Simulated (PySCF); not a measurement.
C3H4O2Si. Atoms are numbered in the order given.

```xyz
10

O      0.3814    -2.2812     0.0000
C      0.1230    -1.1149     0.0000
C     -1.2585    -0.5286     0.0000
C     -1.3406     0.8110     0.0000
Si     0.4224     1.4264     0.0000
O      1.0749    -0.1460     0.0000
H     -2.0997    -1.2275     0.0000
H     -2.2931     1.3456     0.0000
H      0.8424     2.1625    -1.2215
H      0.8424     2.1625     1.2215
```
Charge 0, spin multiplicity 1.

Geometry optimised at PBE0-D3(BJ)/def2-SVP. The structure was generated by enumeration, and PubChem lists no compound with its InChIKey, so it may never have been made.

The numbers are results of CAM-B3LYP/def2-TZVP (PySCF), not measurements.

ESP charges are fitted to the potential on shells at 1.4 to 2.0 van der Waals radii. Atomic charges (e):

```tsv
atom	IAO	meta-Löwdin	ESP fit	Mulliken
O1	-0.44	-0.42	-0.52	-0.25
C2	0.54	0.52	0.73	0.29
C3	-0.18	-0.14	-0.22	-0.20
C4	-0.43	-0.35	-0.33	-0.22
Si5	1.04	…	0.55	0.45
O6	-0.61	…	-0.43	-0.31
H7	0.17	…	0.16	0.15
H8	0.17	0.14	0.19	0.15
H9	-0.14	…	-0.07	-0.03
H10	-0.14	…	-0.07	-0.03
```

Some entries are withheld; supply them. (The exact figures need the calculation; the answer reports its results.)


- Si5, meta-Löwdin: 0.89
- O6, meta-Löwdin: -0.57
- H7, meta-Löwdin: 0.14
- H9, meta-Löwdin: -0.10
- H10, meta-Löwdin: -0.10

Give the Mayer and Wiberg (Löwdin basis) orders of the bonds. (An estimate is asked for; the answer gives what the named calculation found.)


```tsv
bond	Mayer	Wiberg
O1–C2	2.13	2.72
C2–C3	1.01	1.14
C3–C4	1.82	2.03
C4–Si5	0.96	1.08
C2–O6	1.16	1.63
Si5–O6	1.01	1.33
C3–H7	0.94	0.84
C4–H8	0.94	0.86
Si5–H9	0.95	0.94
Si5–H10	0.95	0.94
```
